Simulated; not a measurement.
Values are calculated unless marked as measured or tabulated.
Exchange energies: the exact (Fock) value of the Kohn-Sham orbitals and density-functional approximations, in hartree. Species: Kr [Kr]; Bh [Rn] 5f14 6d5 7s2; Kr3+ [Ar] 3d10 4s2 4p3. Level of theory: non-relativistic Kohn-Sham, PBE, spin-polarised, spherical densities, point nucleus (a radial shooting solver on a logarithmic mesh with Libxc functionals). Every spin shell is full or empty, so the densities are truly spherical. Functionals are evaluated on that one density, not self-consistently.

functional	Kr	Bh	Kr3+
exact	-93.7540	-553.071	-92.7511
LDA	-88.584	-534.66	-87.610
PBE	-93.377	-551.24	-92.388
PW91	-93.784	-553.24	-92.788
PW86	-93.797	-550.39	-92.804
APBE	-94.163	-554.08	-93.167
revTPSS	-93.009	-548.18	-92.021
SCAN	-94.004	-552.91	-92.993
MS2	-93.361	-549.27	-92.369

Run times: 3 timed runs behind this needed 0.19 to 0.39 s of wall time each, on one thread (processor not recorded).
